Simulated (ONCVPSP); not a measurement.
# mendelevium (Md): ONCV pseudisation with PBEsol, fully relativistic reference atom.

mendelevium, optimised norm-conserving Vanderbilt (ONCV), made with ONCVPSP 4.0.1 (PBEsol, fully relativistic). Core [Xe] 4f14 5d10, reference 5f13 6s2 6p6 7s2. Waves: 6s+7s: rc 2.00 bohr, ncon 4, nbas 9, qcut 6.8 1/bohr, 2 projectors; 6p: rc 2.00 bohr, ncon 4, nbas 7, qcut 8.3 1/bohr, 2 projectors, debl 1.1 Ha; d scattering state at 0.15 Ha: rc 1.60 bohr, ncon 3, nbas 7, qcut 5.9 1/bohr, 2 projectors, debl 0.8 Ha; 5f: rc 0.90 bohr, ncon 4, nbas 7, qcut 14.4 1/bohr, 2 projectors, debl 3.2 Ha. Local part: polynomial inside 0.65 bohr (lpopt 5, dvloc0 7.5 Ha). Core correction: Teter function, fcfact 1.75, rcfact 1.75.

Open shells are filled in proportion to 2j + 1.

All-electron outer shells of the reference configuration (PBEsol, scalar-relativistic, ld1.x):

```
shell  level (eV)  outermost node (bohr)  outermost maximum (bohr)
   6s      -62.11                   0.65                      1.12
   6p      -25.33                   0.75                      1.38
   5f       -5.41                   0.36                      0.81
   7s       -4.12                   1.47                      3.15
```

Calculated quality:

| Quantity | Value |
| --- | --- |
| Cutoffs needed | 97 Ha and 205 Ha (the cutoffs (Ha) at which the residual kinetic energy of the hardest occupied pseudo-wave falls to 1 and 0.1 mHa per electron) |
| Ghost test | ghosts flagged at negative energy: s at -1039.0 eV, p3/2 at -671.3 eV, d5/2 at -158.9 eV, p1/2 at -513.8 eV, d3/2 at -162.1 eV; GHOST(+) flagged for s at 2.26 eV, p3/2 at 184.8 eV; a true bound ghost makes a file unfit for plane-wave use |
| Configuration tests | 1 of 4 tests not solved or not reliable |
| rms error of d²Exc/dni dnj | 5.81 mHa without and 2.64 mHa with the model core |

Generation and tests took about 10 s on one core of a shared server CPU.
